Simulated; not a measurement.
All-electron atom: Md2+ in [Rn] 5f13.

Calculated with a radial shooting solver on a logarithmic mesh with Libxc functionals: scalar-relativistic Kohn-Sham, XLYP, spin-unpolarised, spherical densities, finite nucleus; Fermi nuclear charge, rms radius 5.89 fm (estimated from 0.836 A^(1/3) + 0.57 fm).

Energy parts (hartree):
| part | energy |
|---|---|
| total | -35610.6693 |
| kinetic | 43754.9131 |
| electron-nucleus | -91831.0741 |
| Hartree | 13028.9669 |
| exchange-correlation | -563.4751 |

Orbitals (lengths in bohr, moments of r in powers of bohr; <r^-3> diverges for s and p1/2):
| orbital | occ. | eigenvalue (hartree) | <r> | <r^2> | <1/r> | <r^-3> |
|---|---|---|---|---|---|---|
| 1s | 2 | -5374.358 | 0.01181 | 0.0001987 | 146.7 | - |
| 2s | 2 | -1043.252 | 0.04950 | 0.002930 | 34.66 | - |
| 2p | 6 | -834.7658 | 0.04750 | 0.002774 | 27.27 | 71480 |
| 3s | 2 | -271.3470 | 0.1281 | 0.01882 | 12.64 | - |
| 3p | 6 | -214.6744 | 0.1346 | 0.02105 | 10.60 | 18000 |
| 3d | 10 | -172.4113 | 0.1231 | 0.01770 | 9.713 | 1817 |
| 4s | 2 | -73.04674 | 0.2748 | 0.08519 | 5.543 | - |
| 4p | 6 | -54.60905 | 0.3003 | 0.1023 | 4.740 | 4969 |
| 4d | 10 | -38.50508 | 0.3102 | 0.1105 | 4.273 | 465.6 |
| 4f | 14 | -22.32231 | 0.2995 | 0.1041 | 3.933 | 107.7 |
| 5s | 2 | -17.21823 | 0.5559 | 0.3455 | 2.573 | - |
| 5p | 6 | -11.28401 | 0.6319 | 0.4482 | 2.177 | 1295 |
| 5d | 10 | -5.74518 | 0.7293 | 0.6042 | 1.829 | 102.0 |
| 5f | 13 | -0.74276 | 1.079 | 1.444 | 1.248 | 12.27 |
| 6s | 2 | -2.81546 | 1.229 | 1.689 | 1.082 | - |
| 6p | 6 | -1.47384 | 1.577 | 2.808 | 0.8187 | 186.1 |

The highest occupied level is 5f at -20.212 eV. The density falls to 0.001 e/bohr^3 at r = 3.49 bohr. For comparison, the ionisation energy in NIST's Atomic Spectra Database is 24.3 eV (semi-empirical). In exact Kohn-Sham theory the highest level is minus the ionisation energy, but local and semilocal functionals leave it too shallow, through self-interaction and a potential that decays too fast; potentials with the right tail come closer. The electron density at the nucleus is 1.497e+07 e/bohr^3 (large components only). Summed over all electrons, <r^2> = 52.14 bohr^2, which gives a Langevin (diamagnetic) susceptibility term of -41.3 x 10^-6 cm^3/mol.

Beside tabulated values, note that spin-unpolarised runs miss the spin-polarisation part of the exchange energy of open shells, and scalar-relativistic runs lack spin-orbit coupling.

The run behind this needed 0.26 s of wall time on one thread (processor not recorded).
